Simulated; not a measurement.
Method: PBE0-D3(BJ)/def2-SVP // PBE-D3(BJ)/def2-SVP. Gas-phase values, no solvent.

Reference species: C46H52 rod of 10 cages (neutral, multiplicity 1).

The LUMO comes out as 1.37 eV. The dipole moment is 0.00 D and the HOMO is -6.53 eV. The HOMO–LUMO gap comes out as 7.91 eV.

After one change: the LUMO drops by 0.13 eV; the dipole moment rises by 0.05 D; the HOMO drops by 0.66 eV; the HOMO–LUMO gap rises by 0.53 eV.

Q: Which change was made? The new species is one of these.
(A) C18H24 rod of 3 cages `C1C2C3CC4CC2C2C5CC6CC(C15)C3C2(C4)C6`
(B) C30H36 rod of 6 cages `C1C2CC3C4CC56CC78CC9CC%10C%11CC%12%13CC(C2)(C(C14)C5C%12C%107)C3C6C%13C8C%11C9`
(C) C14H20 rod of 2 cages `C1C2CC3C4CC5CC(C14)C(C2)C3C5`
(D) C38H44 rod of 8 cages

A: A, C18H24 rod of 3 cages `C1C2C3CC4CC2C2C5CC6CC(C15)C3C2(C4)C6`
